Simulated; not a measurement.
The gradient vanishes at this geometry of C2H8GaN (drawn as [CH3][GaH][CH2]N) (point group C1).

```xyz
12

C      0.5400     1.8893     0.4916
Ga    -0.6927     0.7302    -0.5429
C     -0.5119    -1.2594    -0.5111
N      0.7040    -1.7200     0.1745
H      1.4756     1.3685     0.7349
H      0.7722     2.8112    -0.0595
H      0.0570     2.1903     1.4353
H     -1.8769     1.3639    -1.3920
H     -1.4647    -1.6867    -0.1287
H     -0.4635    -1.5684    -1.5705
H      0.7318    -1.3776     1.1358
H      0.7289    -2.7413     0.2323
```
Charge 0, spin multiplicity 1.

Problem. Minimum or saddle, according to PBE/def2-TZVP, restricted as run?

Solution. Minimum. Harmonic wavenumbers (cm⁻¹): 53, 78, 104, 233, 261, 376, 493, 551, 573, 588, 704, 750, 814, 1042, 1058, 1173, 1185, 1272, 1400, 1409, 1423, 1611, 1862, 2850, 2958, 2968, 3042, 3070, 3385, 3471. Another start of this set ends 2.25 kcal/mol lower at this level (bonds 2 C–Ga, 5 C–H, 1 C–N, 1 Ga–H, 1 Ga–N, 2 H–N; C1).
